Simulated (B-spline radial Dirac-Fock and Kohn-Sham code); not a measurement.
Method: Dirac-Fock (average of configuration) total-energy differences with a finite nucleus, the Breit interaction including its frequency dependence, and self-energy and vacuum-polarisation corrections. Computed with a B-spline atomic structure program. Free neutral atoms.

Task: Order these X-ray lines by photon energy, lowest first.
A. Pb Kβ2'
B. Es Kα1
C. Pu Kβ2'
D. Ir Kβ1
E. Am Kα1
F. Rn Kβ2'

Result: D (73550.7 eV), A (87349.6 eV), F (97594.1 eV), E (106460.0 eV), B (118009.8 eV), C (120650.8 eV).
